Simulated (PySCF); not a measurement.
Ligand exchange on a metal centre used in film growth or etching (Zn CH3-OCH3). Isolated molecules, 0 K electronic values unless said otherwise. One relaxed conformer stands for each flexible species; it need not be the lowest.

The LUMO from two functionals at the same geometries (PBE-D3(BJ)/def2-SVP), both in PySCF: PBE-D3(BJ)/def2-TZVP and B3LYP-D3(BJ)/def2-TZVP. B3LYP has the VWN-RPA correlation part, as in Gaussian. 

| species | PBE-D3(BJ)/def2-TZVP (eV) | B3LYP-D3(BJ)/def2-TZVP (eV) |
|---|---|---|
| 0 of 2 CH3 replaced by OCH3 | -0.54 | -0.10 |
| 1 of 2 CH3 replaced by OCH3 ([Zn(CH3)(OCH3)]) | -1.13 | -0.64 |
| 2 of 2 CH3 replaced by OCH3 | -2.07 | -1.51 |

Over these rows, drawn at random from the members with no instability flagged (it was tested for open shells, ions and some series alone), PBE minus B3LYP-D3(BJ): mean -0.50 eV, from -0.56 eV to -0.44 eV.
